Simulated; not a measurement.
Reactions of Cl2FNbO, SMILES `[O]=[Nb]([F])([Cl])[Cl]`.

Program: an electronic-structure code. Geometries: PBE0-D4/def2-TZVP. ΔE: electronic, gas phase. CCSD(T)/CBS adds triple-zeta CCSD(T) − MP2 to the extrapolated MP2 energy (def2 sets, frozen cores). This one scheme is used for every species. Functionals use def2-TZVPP. Elements past krypton have def2 core potentials. For Nb outer-core shells are correlated without core-valence functions, which leaves a few kJ/mol of doubt a bond. Each species was taken in one conformer, which may not be the lowest.

| reaction | LDA (SPW92) (kJ/mol) | CCSD(T)/CBS(def2) (kJ/mol) |
| --- | --- | --- |
| `[O]=[Nb]([F])([Cl])[Cl]` + HCl → `[O]=[Nb]([Cl])([Cl])[Cl]` + H–F | 10 | 0 |
| `[O]=[Nb]([F])([Cl])[Cl]` + H₂O → `[O]=[Nb]([OH])([Cl])[Cl]` + H–F | 20 | 18 |
| `[O]=[Nb]([F])([Cl])[Cl]` + H–F → `[O]=[Nb]([F])([F])[Cl]` + HCl | -11 | -2 |
| `[O]=[Nb]([F])([Cl])[Cl]` + `OC1=N[SiH2]S1` → `[O]=[Nb]([OH])([Cl])[Cl]` + `FC1=N[SiH2]S1` | 56 | 53 |
| `[O]=[Nb]([F])([Cl])[Cl]` + `N[SiH2]CO` → `[NH2][Nb](=[O])([Cl])[Cl]` + `OC[SiH2]F` | -11 | -31 |
| `[O]=[Nb]([F])([Cl])[Cl]` + NH₃ → `[NH2][Nb](=[O])([Cl])[Cl]` + H–F | 56 | 49 |
| `[O]=[Nb]([F])([Cl])[Cl]` + `[NH2][Nb](=[O])([OH])[Cl]` → `[O]=[Nb]([Cl])([Cl])[Cl]` + `[NH2][Nb](=[O])([OH])[F]` | -8 | -7 |
| `[O]=[Nb]([F])([Cl])[Cl]` + H₂O → `[O]=[Nb]([OH])([F])[Cl]` + HCl | 10 | 18 |

Largest T1 diagnostic: 0.022, for `[NH2][Nb](=[O])([OH])[F]`.

Wall times of runs on species here (2 to 11 atoms): PBE0-D4/def2-TZVPP single point (16 runs), 0.15 to 5.5 s each on 2 to 4 threads; PBE0-D4/def2-TZVP vibrational analysis (16 runs), 0.8 s to 3.2 min each on 2 to 4 threads, plus one NVIDIA H100 GPU for one of the runs. They ran on various AMD EPYC, Arm Neoverse and Intel Xeon processors (where recorded). Some hosts and some GPUs were shared, and the program was a development build.
